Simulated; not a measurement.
The numbers below are computed, except where a source is named.
Species: Rh. Configuration: [Kr] 4d8 5s0.5 5p0.5 (fractional occupations, a model configuration). Code: a radial shooting solver on a logarithmic mesh with Libxc functionals. Model: Dirac Kohn-Sham, LDA (Slater exchange, Perdew-Zunger correlation), spin-unpolarised, spherical densities, finite nucleus; open shells fill j = l - 1/2 first; Fermi nuclear charge, rms radius 4.4945 fm.

X-ray form factor f0, the Fourier transform of the density (f0(0) = 45):

sin(theta)/lambda (1/angstrom)  f0 (electrons)
0.05                                    44.019
0.1                                     41.732
0.15                                    38.937
0.2                                     36.037
0.25                                    33.249
0.3                                     30.687
0.4                                     26.411
0.5                                     23.211
0.6                                     20.819
0.8                                     17.306
1                                       14.420
1.25                                    11.292
1.5                                      8.902
2                                        6.281

Timing: the calculation behind this needed 0.1 s of wall time on one thread (processor not recorded).
